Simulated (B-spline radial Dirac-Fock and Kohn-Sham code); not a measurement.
# No⁹⁵⁺: scattering cross sections and density moments

System: the No⁹⁵⁺ ion in the configuration [He] 2s2 2p3.

The run's input, task.json:

```json
{"items": [{
  "Z": 102,
  "q": 95,
  "cfg": [[1, 0, 2], [2, 0, 2], [2, 1, 3]],
  "A": 259,
  "rrms": 5.8989,
  "do": ["scatter"],
  "s": [0.0, 0.05, 0.1, 0.15, 0.2, 0.25, 0.3, 0.35, 0.4, 0.45, 0.5, 0.6, 0.7, 0.8, 0.9, 1.0, 1.1, 1.2, 1.4, 1.6, 1.8, 2.0, 2.5, 3.0, 3.5, 4.0, 5.0, 6.0],
  "pz": [0, 0.1, 0.2, 0.3, 0.4, 0.5, 0.6, 0.8, 1.0, 1.2, 1.4, 1.6, 1.8, 2.0, 2.5, 3.0, 4.0, 5.0, 7.0, 10.0, 15.0, 20.0, 30.0, 40.0, 60.0, 100.0],
  "hv_scatter": [1000, 5000, 20000, 30000, 50000, 100000, 500000, 1000000]
}]}
```

Run with: `python xray_run.py task.json out`

These are calculated numbers from a B-spline atomic structure program; the model is Dirac-Fock densities.

```
Sum of ⟨r⟩                          : 0.2497 bohr
Sum of ⟨r²⟩                         : 0.01306 bohr²
Sum of ⟨1/r⟩                        : 471.74 per bohr
Langevin diamagnetic susceptibility : -0.0103 × 10⁻⁶ cm³/mol
Lamb shielding (α²/3)Σ⟨1/r⟩         : 8374 ppm
```

Coherent scattering is the Thomson cross section weighted by f₀², without anomalous dispersion; incoherent scattering is Klein-Nishina weighted by S. The Lamb formula is the non-relativistic shielding expression. Electron correlation is left out. A dash stands where the photon energy is too low for the impulse approximation behind that column.

```
hν (keV)  coherent (b)  incoherent (b)  incoherent per electron (b)
       1         32.59               –                            –
       5         32.52               –                            –
      20         31.47               –                            –
      30         30.15               –                            –
      50         26.54               –                            –
     100         16.90               –                            –
     500         1.987           1.612                        0.230
    1000        0.6085           1.333                        0.190
```

Incoherent scattering overtakes coherent scattering between 500 and 1000 keV.
